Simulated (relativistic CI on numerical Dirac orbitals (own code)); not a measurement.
Radial Dirac CI calculation of Ts LXVIII: levels, rates and radial parameters.

Command:

```sh
python run_levels.py task.json out
```

Input:

```
atom Ts  Z=117  charge=67  electrons=50
nucleus A=294  rms_radius_fm=6.1289
hamiltonian dirac-coulomb  breit=on  qed=on  c_scale=1
orbitals kli  potential=per-configuration
slater_scale 1
correlation none
mixing on
configurations
  [Kr] 4d10 4f4
  [Kr] 4d9 4f5
  [Kr] 4d8 4f6
  [Kr] 4d10 4f3 5s
end
```

Hardware: one thread of Neoverse-V1, on a shared host. Rates were computed among at most 60 levels.

Task: How large is the problem, and how long does it take?

Result: 13902 determinants at the lowest M give 13902 levels; 30 SCF iterations in all; about 310 s of CPU and 1.4 GiB at the peak.
